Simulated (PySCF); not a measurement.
# SiGeH4S2

SiGeH4S2 is a small molecule, neutral, singlet. The structure was relaxed in the gas phase by PBE0-D3(BJ)/def2-SVP. No frequency run checks that it is a minimum.

SMILES: [SiH2]1[S][GeH2][S]1

```xyz
8

S    -0.016   -0.025    1.650
Ge    1.452    0.251   -0.020
S    -0.044   -0.021   -1.666
Si   -1.389   -0.271    0.004
H     2.068    1.659   -0.023
H     2.531   -0.845   -0.030
H    -2.462    0.764    0.014
H    -2.027   -1.619    0.007
```
(Å; atoms numbered from 1)

Shieldings: GIAO PBE0/pcSseg-2. Shifts are against computed references at the same level: H TMS (σ 31.24 ppm), Si TMS (σ 341.3 ppm). Core levels by delta-SCF with SCAN, pcX-2 on the ionised atom and pcseg-1 elsewhere, spin-free X2C (2p3/2 is the spin-free 2p value less a third of a first-order spin-orbit splitting); from the vacuum level, for chosen atoms.

Question: Give the shieldings and core levels atom by atom.

Answer: 
```
atoms    bonded to  σ (ppm)  δ (ppm)  core level (eV)
S1 S3  1 Ge + 1 Si    711.2        -     2p3/2 168.86
  Ge2    2 S + 2 H   1363.8        -                -
  Si4    2 S + 2 H    348.1     -6.8     2p3/2 107.72
H5 H6         1 Ge    25.07     6.17                -
H7 H8         1 Si    25.14     6.11                -
```

Values are those of this one static structure; atoms that internal rotation interchanges would show their mean in an NMR spectrum.

Question: By CAM-B3LYP/def2-SVPD (TDDFT singlets, Tamm-Dancoff triplets, ionisation by delta-SCF), where does absorption start, and what does vertical ionisation take?

Answer: The lowest singlet lies at 5.12 eV (f 0.003), the strongest of the first 6 at 5.49 eV (f 0.015), the lowest triplet at 4.79 eV; vertical ionisation takes 9.58 eV.

Shieldings and excitations lack spin-orbit coupling, which matters at and next to atoms heavier than Zn.

Run times: 3 timed runs behind this (inputs of 8 atoms) took 4.3 to 36 s of wall time each, on one thread of AMD EPYC 9R45. Of these: PBE0/pcSseg-2 NMR shielding, 15 s; TDDFT CAM-B3LYP/def2-SVPD, 36 s. This isn't a like-for-like benchmark. The hosts were shared with other jobs.
